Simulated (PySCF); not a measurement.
Cl5Ta, charge -1, doublet, geometry from GFN2-xTB (such geometries of metal compounds can be far from the true shape) (the multiplicity is a formal guess) (core potentials on Ta).

Here is a job for PySCF.
```python
from pyscf import gto, scf, dft

mol = gto.M(
    atom='''
Ta    0.051447    0.042078   -0.036447
Cl    1.739074   -0.590138    1.590680
Cl   -1.619726    0.687750   -1.675230
Cl    0.075862    2.185137    0.776983
Cl    1.133469   -1.196055   -1.633701
Cl   -1.549601   -1.267380    1.097773
''',
    basis='def2-sv(p)',
    ecp={'Ta': 'def2-sv(p)'},
    charge=-1,
    spin=1,
    verbose=3,
)

mf = dft.UKS(mol)
mf.xc = 'm062x'
mf = mf.density_fit(auxbasis='def2-universal-jkfit')
mf.kernel()
```

Task: What does this run give for the total energy, Mulliken (on the basis functions themselves) charges in atom order, nuclear repulsion energy?

Result: 
```yaml
total_energy: -2357.5071 Eh
Mulliken (on the basis functions themselves) charges in atom order: Ta1 0.97, Cl2 -0.44, Cl3 -0.44, Cl4 -0.36, Cl5 -0.36, Cl6 -0.37
nuclear_repulsion_energy: 668.4813 Eh
```

These values belong to the state on which the SCF converged, which isn't shown to be the lowest.

Task: Roughly what does it cost on one core?

Result: around 50 core-seconds (rough).
